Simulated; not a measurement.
1s eigenvalue (eV) across the periodic table, ions of charge +3 in their NIST ground configurations, period by period with the f blocks last; some elements are not shown. Method: scalar-relativistic Kohn-Sham, PBE, spin-polarised, spherical densities, finite nucleus; open shells are filled with parallel spins first (spin-orbit coupling, left out, can overturn this in heavy ions); Fermi nuclear charge, rms radius of each element as measured or else 0.836 A^(1/3) + 0.57 fm; computed with a radial shooting solver on a logarithmic mesh with Libxc functionals.

B -231.38  C -332.18  N -450.84  O -587.18  F -741.86  Ne -915.05
Mg -1317.7  Al -1546.8  Si -1823.6  P -2124.0  S -2449.2  Cl -2797.9  Ar -3170.1
K -3566.3  Ca -3986.2  Sc -4429.8  Ti -4902.3  V -5399.1  Cr -5920.2  Mn -6465.8  Fe -7036.0  Co -7631.7  Ni -8252.2  Cu -8897.6  Zn -9568.2  Ga -10264  Ge -10996  As -11755  Se -12542  Br -13357  Kr -14200
Rb -15070  Sr -15968  Zr -17852  Nb -18839  Mo -19855  Tc -20899  Ru -21972  Rh -23075  Pd -24207  Ag -25369  Cd -26561  In -27783  Sn -29042  Sb -30334  Te -31658  I -33015  Xe -34405
Cs -35827  Ba -37283  Lu -63252  Hf -65293  Ta -67375  W -69499  Re -71666  Os -73877  Ir -76132  Pt -78432  Au -80778  Hg -83170  Tl -85610  Pb -88103  Bi -90646  Po -93240  At -95888  Rn -98584
Fr -101340  Ra -104150  Lr -153770  Rf -157670  Db -161660  Sg -165730  Bh -169890  Hs -174160
La -38772  Ce -40290  Pr -41842  Nd -43428  Pm -45048  Sm -46703  Eu -48393  Gd -50119  Tb -51883  Dy -53682  Ho -55520  Er -57395  Tm -59308  Yb -61261
Ac -107010  Th -109930  Pa -112910  U -115940  Np -119050  Pu -122200  Am -125430  Cm -128730  Bk -132090  Cf -135520  Es -139020  Fm -142590  Md -146240  No -149970

Cost: 102 timed runs behind this took 0.09 to 5.2 s of wall time each (median 0.36 s), on one thread (processor not recorded).
